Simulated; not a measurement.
Results of a calculation; reference values are marked as such.
Species: Cr12+. Configuration: [Ne] 3s2 (the NIST ground configuration).

Level of theory: scalar-relativistic Kohn-Sham, PBEsol, spin-polarised, spherical densities, finite nucleus; Fermi nuclear charge, rms radius 3.6452 fm (a radial shooting solver on a logarithmic mesh with Libxc functionals).

Energy parts (hartree):
total: -989.74936
kinetic: 1000.64304
electron-nucleus: -2202.14482
Hartree: 249.72774
exchange-correlation: -37.97532

Orbitals (lengths in bohr, moments of r in powers of bohr; <r^-3> diverges for s and p1/2; r(max) is where P^2 peaks):
orbital  occ.  eigenvalue (hartree)  <1/r>   r(max)  <r^-3>     <r^2>
1s          2             -228.5624  23.87  0.04163       -  0.005435
2s          2             -36.52656  5.103   0.2424       -   0.09915
2p          6             -32.73020  5.006   0.1963   370.5   0.08044
3s          2             -12.53949  1.888   0.7080       -    0.6602

The highest occupied level is 3s at -341.22 eV. For comparison, the ionisation energy in NIST's Atomic Spectra Database is 354.7 eV (semi-empirical). In exact Kohn-Sham theory the highest level is minus the ionisation energy, but local and semilocal functionals leave it too shallow, through self-interaction and a potential that decays too fast; potentials with the right tail come closer.

Time and hardware: the run behind this needed 0.11 s of wall time on one thread (processor not recorded).
